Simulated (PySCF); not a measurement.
## Computed structure and properties of [Nd(MeCN)]3+

System: [Nd(MeCN)]3+ (singlet in the valence; each metal's 4f electrons, 3 of them, lie in its core potential, out of spins and levels); start: template (C3v). Method: PySCF 2.14.0, RKS PBE0, Nd lcecp-1-SVP with ECP49, N def2-SVP, C def2-SVP, H def2-SVP; non-relativistic Hamiltonian with scalar-relativistic core potentials where named; density fitting; no spin-orbit coupling.

Input of the relaxation:

```python
mol = gto.M(atom='''
Nd     0.00001     0.00000    -0.87644
N     -0.00003    -0.00000     1.70606
C     -0.00004    -0.00000     2.86606
C     -0.00007    -0.00000     4.32606
H     -1.02775     0.00001     4.68934
H      0.51376    -0.89000     4.68937
H      0.51377     0.88999     4.68937''',
    basis={'Nd': 'lcecp-1-SVP', 'N': 'def2-SVP', 'C': 'def2-SVP', 'H': 'def2-SVP'},
    ecp={'Nd': 'lcecp-1-SVP'},
    charge=3, spin=0)
mf = dft.RKS(mol, xc='PBE0')
mf.grids.atom_grid = (50, 194)  # f atoms: unpruned, at least (60, 302)
mf = mf.density_fit()  # fitting sets: Nd AutoAux, N def2-universal-JKFIT, C def2-universal-JKFIT, H def2-universal-JKFIT
mf.conv_tol = 1e-08; mf.max_cycle = 55
mf.kernel(dm0)  # dm0: converged density of the start geometry
# quasi-Newton relaxation in Cartesian coordinates to a largest gradient under 0.00045 Eh/bohr, steps kept in the point group
```

Run from Python with OMP_NUM_THREADS=2; the lines above give its settings. Where DIIS fails, smearing, a level shift and second-order steps follow.
It took 21 s on 2 threads of Arm Neoverse V1 (shared host), from the converged density of the start.

Course of the relaxation:

```tsv
step	energy above end (eV)	largest force component within the symmetry (eV/Å)
0	0.7962	4.612
1	0.3842	2.446
2	0.0441	2.060
3	0.0074	0.453
4	0.0002	0.059
5	0.0000	0.006
6	0.0000	0.001
```

Relaxed geometry (C3v):

```xyz
7

Nd    0.0000    0.0000   -0.5369
N     0.0000    0.0000    1.6568
C     0.0000    0.0000    2.8450
C    -0.0001    0.0000    4.2454
H    -1.0493    0.0000    4.6265
H     0.5245   -0.9086    4.6265
H     0.5245    0.9086    4.6265
```

```tsv
contact	Å
Nd1–N2 (MeCN)	2.194
```

On the finer grid (75, 302):

* HOMO: -24.08 eV
* LUMO: -18.55 eV
* Dipole about the centre of mass: 4.78 D
* Set of Mulliken populations of Nd1 outside the core potential: s 2.06, p 6.03, d 0.52, f 0.03
* D3(BJ) dispersion energy (not in the energies): -0.158 eV

```
atom  Mulliken (e)  Löwdin (e)  spin (e)
 Nd1          2.35        2.23      0.00
  N2         -0.22       -0.13      0.00
  C3          0.16        0.41      0.00
  C4         -0.04       -0.02      0.00
  H5          0.25        0.17      0.00
  H6          0.25        0.17      0.00
  H7          0.25        0.17      0.00
```

The 4f levels lie in the core potential and are missing. Their spin isn't counted.

A rough frequency check found all modes real, so this is a minimum.

Taking off one MeCN (charge 0, singlet; the rest: singlet) in vacuum, both parts rigid, costs 7.20 eV; the small basis without counterpoise inflates it. Parting with an electron moved from the ligand to the metal can be far cheaper, even downhill.

Rigid scan of MeCN along the line from its metal:

distance to N2 (Å), energy (eV) and a bar:
```
     1.89      1.091 ##############################
     1.99      0.420 ############
     2.09      0.091 ###
     2.19      0.000 
     2.29      0.070 ##
     2.39      0.246 #######
     2.59      0.773 #####################
```

One start shape was tried, so this needn't be the lowest isomer.

An lcecp potential fixes the number of 4f electrons, so in runs with it no electron can move into or out of that shell.
